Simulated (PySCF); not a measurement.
Al(H)2(F)(OMe2) (C2H8AlFO), SMILES COC.[AlH2][F] (of its parts, which are bonded in the computed structure), neutral, multiplicity 1.

Geometry optimised at ωB97X-D3(BJ)/def2-SVP. The structure was generated by enumeration; whether it is a known compound was not checked.

Level of theory: ωB97X-D3(BJ)/def2-SVP run with PySCF.

Frequencies are harmonic and unscaled.

Computed harmonic wavenumbers and intensities:
| mode | ν (cm⁻¹) | IR (km/mol) | moving atoms (share of kinetic energy) |
|---|---|---|---|
| 1 | 50 | 0.4 | C 29 %, F 29 %, H 26 %, Al 15 % |
| 2 | 84 | 1.2 | H 50 %, O 35 % |
| 3 | 181 | 5.8 | F 41 %, C 26 %, H 22 % |
| 4 | 193 | 0.2 | H 94 % |
| 5 | 238 | 3.0 | C 31 %, H 24 %, F 19 %, O 17 %, Al 9 % |
| 6 | 247 | 3.9 | H 70 %, O 12 %, C 10 % |
| 7 | 325 | 15.0 | Al 39 %, C 30 %, H 20 %, O 9 % |
| 8 | 483 | 37.1 | O 31 %, H 29 %, C 26 %, Al 14 % |
| 9 | 507 | 4.8 | H 90 % |
| 10 | 581 | 158.3 | H 76 %, Al 16 % |
| 11 | 738 | 381.9 | H 80 %, F 12 % |
| 12 | 772 | 157.5 | H 59 %, F 28 %, Al 12 % |
| 13 | 831 | 271.9 | H 46 %, Al 32 %, F 22 % |
| 14 | 963 | 51.7 | C 51 %, O 26 %, H 23 % |
| 15 | 1128 | 57.0 | H 54 %, C 31 %, O 14 % |
| 16 | 1167 | 1.2 | H 82 %, C 18 % |
| 17 | 1208 | 7.2 | H 73 %, C 17 %, O 10 % |
| 18 | 1219 | 116.6 | O 40 %, C 30 %, H 29 % |
| 19 | 1293 | 7.2 | H 57 %, C 24 %, O 19 % |
| 20 | 1452 | 2.1 | H 90 % |
| 21 | 1471 | 12.3 | H 94 % |
| 22 | 1474 | 8.2 | H 96 % |
| 23 | 1479 | 8.7 | H 92 % |
| 24 | 1492 | 19.6 | H 96 % |
| 25 | 1500 | 8.1 | H 91 % |
| 26 | 1914 | 312.6 | H 96 % |
| 27 | 1939 | 146.0 | H 98 % |
| 28 | 3063 | 16.0 | H 97 % |
| 29 | 3067 | 33.0 | H 97 % |
| 30 | 3165 | 30.9 | H 90 %, C 10 % |
| 31 | 3169 | 0.1 | H 90 %, C 10 % |
| 32 | 3204 | 1.8 | H 90 %, C 10 % |
| 33 | 3230 | 1.8 | H 90 %, C 10 % |
